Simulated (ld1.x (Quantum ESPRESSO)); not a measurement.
# PBE TM dataset for Hf (Z = 72), fully relativistic all-electron reference.

ld1.x (Quantum ESPRESSO) 7.5 input, shortened:

```
&input
   title='Hf', zed=72., rel=2, dft='PBE', iswitch=3,
   config='[Xe] 4f14 5d2 6s2 6p0', rel_dist='average'
 /
 &inputp
   pseudotype=2, tm=.true., lloc=-1, rcloc=1.55,
   nlcc=.true., new_core_ps=.true.
 /
3
6S  1  0   2.00   0.00  2.45  2.45  0.0
5P  2  1   6.00   0.00  2.05  2.05  0.0
5D  3  2   2.00   0.00  2.05  2.05  0.0
 &test
   configts(1)='5p6 5d2 6s2 6p0'
 /
```

Open shells are filled in proportion to 2j + 1 (rel_dist='average').

All-electron outer shells of the reference configuration (PBE, scalar-relativistic, ld1.x):

```
shell  level (eV)  outermost node (bohr)  outermost maximum (bohr)
   5s      -67.02                   0.55                      1.01
   5p      -35.57                   0.60                      1.16
   4f      -16.83                      –                      0.45
   6s       -5.11                   1.37                      2.89
   5d       -2.69                   0.67                      1.69
   6p       -1.40                   1.66                      4.05
```

Calculated quality:

```json
{
 "Cutoffs needed": "25 Ry and 40 Ry (the cutoffs (Ry, on a coarse ladder) from which the occupation-weighted sum of valence levels, in a spherical-Bessel basis at the reference potential, stays within 10 and 1 mRy of its value at 400 Ry)",
 "Ghost test": "ghost state, extra bound levels that the all-electron valence spectrum of the same l lacks: s at -109.2 eV; a true bound ghost makes a file unfit for plane-wave use (spherical-Bessel basis up to 400 Ry, 20 bohr box)",
 "Largest excitation error": "-218 meV (all-electron minus pseudo) for 5p5 5d2 6s2 6p0, out of 7 test configurations"
}
```

Generation and tests took about 3.7 s on one core of a shared server CPU.
